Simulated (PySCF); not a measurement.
Spectrum to structure. Method: TDDFT CAM-B3LYP/def2-SVPD, vertical, gas phase, core orbitals frozen in the response (PySCF 2.14.0, density-fitted response routines). Geometries: PBE0-D3(BJ)/def2-SVP, one conformer each.

```tsv
state	E (eV)	f	main configurations (H = HOMO, L = LUMO)
S1	2.82	0.0004	H→L (94%)
S2	4.45	0.205	H-1→L (90%)
S3	4.71	0.076	H-2→L (95%)
S4	5.23	0.0012	H→L+1 (40%), H-1→L+1 (33%), H→L+2 (10%)
S5	5.50	0.0008	H-2→L+1 (68%), H-2→L+2 (12%)
S6	5.55	0.0008	H-1→L+1 (39%), H→L+1 (36%), H→L+2 (9%)
S7	6.30	0.026	H→L+2 (64%), H→L+1 (12%), H→L+6 (9%)
S8	6.40	0.0049	H-3→L (96%)
S9	6.49	0.046	H→L+4 (67%), H→L+8 (14%)
S10	6.59	0.026	H-1→L+2 (70%), H-1→L+1 (12%)
```

**Question.** Which structure fits?
A. `CNBSC`
B. `CSBC(C)C`
C. `C[SiH]1C[SiH2]C1`
D. `S=C1SCCS1`

**Answer.** D. Its S1, at 2.82 eV, is the lowest among the candidates; the nearest of the others has S1 at 5.73 eV. S1 is HOMO→LUMO (94%). S1 has the pattern of n→π* at C=S. At the same level the other candidates give, for their lowest levels:
- `CNBSC`: 5.73 eV (f 0.002); 6.03 eV (f 0.210); 6.22 eV (f 0.021); 6.81 eV (f 0.004); 7.01 eV (f 0.001); T1 5.03 eV; HOMO -7.77, LUMO 1.10 eV
- `CSBC(C)C`: 5.94 eV (f 0.003); 6.12 eV (f 0.185); 6.61 eV (f 0.002); 6.76 eV (f 0.001); 7.31 eV (f 0.058); T1 4.71 eV; HOMO -8.85, LUMO 0.36 eV
- `C[SiH]1C[SiH2]C1`: 6.64 eV (f 0.001); 6.87 eV (f 0.001); 7.07 eV (f 0.001); 7.50 eV (f 0.000); 7.71 eV (f 0.067); T1 6.42 eV; HOMO -8.77, LUMO 1.17 eV
Triplets come from the Tamm–Dancoff approximation.


Cost: 4 timed runs behind this (TDDFT CAM-B3LYP/def2-SVPD; inputs of 10 to 17 atoms) took 77 s to 3.7 min of wall time each, on one thread of various Arm Neoverse and Intel Xeon processors. The hosts were shared with other jobs.
